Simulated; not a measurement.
`NC(O)(O)[SiH2]F` + `C[SiH2]N` → `C[SiH2]N[SiH2]F` + `NC(O)O`  (ligand exchange at the Si–C bond)

Isolated molecules relaxed with PBE0-D4/def2-TZVP; ΔE leaves out vibrations. CCSD(T)/CBS adds triple-zeta CCSD(T) − MP2 to the extrapolated MP2 energy (def2 sets, frozen cores). Functionals use def2-TZVPP. One conformer a species, not always the lowest.

CCSD(T)/CBS gives -115.8 kJ/mol.

Another level gave -110.6 kJ/mol. Which?
A. CCSD(T)/def2-TZVPP
B. HF/def2-TZVPP
C. PBE-D4/def2-TZVPP
D. PBE0-D4/def2-TZVPP

D. PBE0-D4 -110.6, CCSD(T)/def2-TZVPP -117.3, PBE-D4 -101.9, HF/def2-TZVPP -132.0 kJ/mol.

Largest T1 diagnostic among the species: 0.012.

In def2-TZVPP, CCSD(T) changes the Hartree–Fock value by +14.7 kJ/mol (the triples alone add +2.5 kJ/mol) and MP2 changes it by +12.5 kJ/mol. From PBE to PBE0 (25 % exact exchange), in def2-TZVPP and without D4, ΔE moves by −8.4 kJ/mol.

CCSD(T)/CBS has its own doubt, a few kJ/mol and more with outer-core shells, so smaller differences from it don't rank the levels.

Wall times of runs on species here (9 to 13 atoms): PBE-D4/def2-TZVPP single point (4 runs), 2.1 to 7 s each; CCSD(T)/def2-TZVPP single point (4 runs), 50 s to 7.5 min each. They ran on 2 to 4 threads of various Arm Neoverse and Intel Xeon processors (where recorded). Some hosts were shared, and the program was a development build.
